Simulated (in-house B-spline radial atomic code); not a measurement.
A calculation on Rn⁵⁺ (with a hole in an inner shell): its settings, and results tabulated from the run. Method: Dirac-Hartree-Fock, average of the jj configuration, Fermi nucleus of rms radius 5.6915 fm. Calculated with a radial B-spline atomic code at the basis-set limit.

In the input, a minus or plus after the letter marks the j = l - 1/2 or j = l + 1/2 subshell.

Command:
```bash
python run_scf.py task.json out
```
Settings (nuclear radius in fm, mass in u):
```
Z                86
configuration    1s2 2s2 2p6 3s2 3p6 3d-3 3d+6 4s2 4p6 4d10 4f14 5s2 5p6 5d10 6s2 6p2
hamiltonian      dirac
method           hf
spin_polarised   False
nucleus          fermi
rms_radius       5.6915
atomic_mass      222.01758
speed_of_light   137.035999084
```

Output (hartree, bohr):
```
 radial grid: 70 intervals, B-splines of order 8, outer radius 33.6842 bohr

 iter        energy (Eh)    residual
    1      -23476.784279    1.23e+00
    2      -23483.357002    2.92e-01
    3      -23485.181750    8.04e-02
    4      -23485.269325    2.55e-02
    5      -23485.278707    7.04e-03
    6      -23485.279558    2.79e-03
    7      -23485.279653    3.60e-04
    8      -23485.279655    3.93e-05
    9      -23485.279655    1.70e-06
   10      -23485.279655    2.14e-07

 total energy                    -23485.27965
 kinetic                           27825.8962
 electron-nucleus                 -59586.2162
 electron-electron                  8275.0403

 first-order corrections (not in the total)
   Gaunt                            32.6119
   retardation                      -3.4539
   frequency dependence             -0.7191
   self-energy                      25.4984
   Uehling                          -5.7608
   Wichmann-Kroll                    0.2826
   recoil                            0.0344

 orbital      occ     eigenvalue          <r>       <r^2>       <1/r>     <1/r^3>       r_max    small
 1s1/2      2.000     -3647.4978    0.0150433 0.000315317     109.169           -    0.009128  1.09e-01
 2s1/2      2.000      -675.0073    0.0624675  0.00468891     27.2545           -     0.05361  2.54e-02
 2p1/2      2.000      -648.4728     0.051057  0.00328068     27.1652           -     0.03894  2.55e-02
 2p3/2      4.000      -547.3856    0.0604456  0.00445107     21.0813     27667.2     0.04709  2.21e-02
 3s1/2      2.000      -171.5913     0.161791   0.0301044     10.0209           -      0.1505  8.69e-03
 3p1/2      2.000      -159.4787     0.152712   0.0272825     9.91134           -        0.14  8.62e-03
 3p3/2      4.000      -136.4614     0.169443   0.0333784     8.32499     6752.39      0.1561  7.66e-03
 3d3/2      3.000      -117.6478     0.147658   0.0256503     8.17564     1178.79       0.121  7.46e-03
 3d5/2      6.000      -112.8540     0.151787   0.0269036     7.86747     951.334      0.1251  7.27e-03
 4s1/2      2.000       -44.6888     0.353524    0.141118     4.28202           -      0.3359  3.07e-03
 4p1/2      2.000       -39.3853     0.353329    0.142083     4.17282           -      0.3328  2.97e-03
 4p3/2      4.000       -33.3831     0.386287    0.169531     3.64225     1734.31      0.3638  2.62e-03
 4d3/2      4.000       -24.7842     0.385423    0.171627     3.48145     291.817      0.3536  2.46e-03
 4d5/2      6.000       -23.7003     0.396135    0.180695     3.33728     221.868      0.3621  2.33e-03
 4f5/2      6.000       -12.3702     0.393332     0.18228      3.0416     52.3233      0.3135  1.98e-03
 4f7/2      8.000       -12.1547     0.397504    0.186035     3.00553     49.8854      0.3168  1.95e-03
 5s1/2      2.000       -11.0122     0.762771    0.649852     1.82479           -      0.7147  8.79e-04
 5p1/2      2.000        -8.9701     0.802292    0.722533     1.71326           -      0.7415  7.96e-04
 5p3/2      4.000        -7.6796     0.877022    0.862895     1.52538     353.479      0.8088  6.86e-04
 5d3/2      4.000        -4.5899      1.00551     1.14807     1.30733      46.743      0.8925  5.27e-04
 5d5/2      6.000        -4.4100      1.03421     1.21382     1.26107     35.1617      0.9168  4.95e-04
 6s1/2      2.000        -3.0204      1.69139     3.18005    0.774458           -       1.568  2.12e-04
 6p1/2      0.667        -2.4852      1.86314     3.86314    0.696734           -       1.717  1.76e-04
 6p3/2      1.333        -2.2573      2.02396     4.54965    0.631634     63.0243       1.873  1.51e-04
```

Run time, properties included: 1.5 s on 1 thread of Arm Neoverse V1 (shared host).

For the Dirac Hamiltonian the kinetic term is c α·p + (β - 1)c².
